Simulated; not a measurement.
`C[SiH2][CH2][GeH3]` and `F[SiH2][CH2][GeH3]` differ in one atom or group.

PBE0-D4/def2-TZVP geometries, multiplicity 1. Each molecule was computed in one conformer, which needn't be the lowest.

Scalar relativity is left out up to krypton.

```json
{"property": "HOMO–LUMO gap (PBE/def2-TZVPP) / eV", "`C[SiH2][CH2][GeH3]`": "7.06"}
{"property": "size of the dipole moment (ωB97M-V/def2-TZVPP) / D", "`C[SiH2][CH2][GeH3]`": "0.66"}
{"property": "LUMO energy (PBE0/def2-TZVPP) / eV", "`C[SiH2][CH2][GeH3]`": "0.65"}
{"property": "LUMO energy (ωB97M-V/def2-TZVPP) / eV", "`C[SiH2][CH2][GeH3]`": "2.17"}
{"property": "size of the dipole moment (B3LYP/def2-TZVPP) / D", "`C[SiH2][CH2][GeH3]`": "0.66"}
{"property": "HOMO energy (ωB97M-V/def2-TZVPP) / eV", "`C[SiH2][CH2][GeH3]`": "-10.58"}
```

(1) What does the change do to each property? (Best estimate.)

Results:

(1) The program gave:
```tsv
property	`F[SiH2][CH2][GeH3]`	shift
HOMO–LUMO gap (PBE/def2-TZVPP) / eV	6.81	-0.25
size of the dipole moment (ωB97M-V/def2-TZVPP) / D	1.42	0.76
LUMO energy (PBE0/def2-TZVPP) / eV	0.06	-0.59
LUMO energy (ωB97M-V/def2-TZVPP) / eV	1.78	-0.39
size of the dipole moment (B3LYP/def2-TZVPP) / D	1.40	0.74
HOMO energy (ωB97M-V/def2-TZVPP) / eV	-11.10	-0.52
```

With PBE0 the HOMO falls by 0.49 eV and the LUMO falls by 0.59 eV, so the gap narrows by about 0.10 eV. PBE moves the HOMO by -0.40 eV and ωB97M-V by -0.52 eV. Dipoles are sizes alone; their direction can turn.

B3LYP here is the variant with VWN-RPA as its local correlation; programs differ in this.

Positive LUMOs are unbound, so they and the gaps depend on the basis.

Wall times of runs on species here (11 to 14 atoms): PBE0-D4/def2-TZVPP single point (2 runs), 2.3 to 2.7 s each on 2 to 4 threads, plus one NVIDIA H100 GPU for one of the runs; PBE0-D4/def2-TZVP vibrational analysis, 2.2 min on 4 threads. The processor was AMD EPYC 7R13 (where recorded). Some hosts and some GPUs were shared, so the times are rough. The program was a development build.
